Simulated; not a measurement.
Correlation energies of CH$_{8}$GaNSi, SMILES `C[SiH](N)[GaH2]` by basis set

Z-matrix (Å, degrees):
```
C
Si 1 1.874
H 1 1.093 2 110.5
H 1 1.094 2 110.6 3 119.2
H 1 1.092 2 111.4 3 -120.7
N 2 1.731 1 108.5 3 -178.8
Ga 2 2.414 1 114.1 3 61.2
H 2 1.505 1 105.9 3 -56.1
H 6 1.009 2 119.8 1 57.2
H 6 1.007 2 119.2 1 -161.6
H 7 1.580 2 121.4 1 143.9
H 7 1.577 2 122.4 1 -37.3
```

The species carries charge 0 and has multiplicity 1. Correlated methods include outer-core shells of Ga, which these sets cover unevenly. Scalar relativity is left out up to krypton. All single points use the PBE0-D4/def2-TZVP geometry. It is one conformer, not always the lowest. Frozen core, restricted reference.

| basis | HF (Eh) | MP2 corr. |
| --- | --- | --- |
| def2-SVP | -2308.76069 | -0.63206 |
| def2-TZVPP | -2309.22824 | -0.75240 |
| def2-QZVPP | -2309.28272 | -1.03613 |

(1) Estimate the CCSD correlation energy and the (T) correction in each basis where they were run (hartree).

Results:

(1) 
```csv
basis,CCSD corr.,(T)
def2-SVP,-0.67617,-0.01944
def2-TZVPP,-0.79503,-0.03013
```

Wall times of runs on this molecule (12 atoms): PBE0-D4/def2-SVP single point, 1.6 s; PBE0-D4/def2-QZVPP single point, 13 s; MP2/def2-QZVPP single point, 30 s; PBE0-D4/def2-TZVP vibrational analysis, 2.8 min. They ran on 4 threads of Arm Neoverse V1. The hosts were shared with other jobs. The program was a development build.
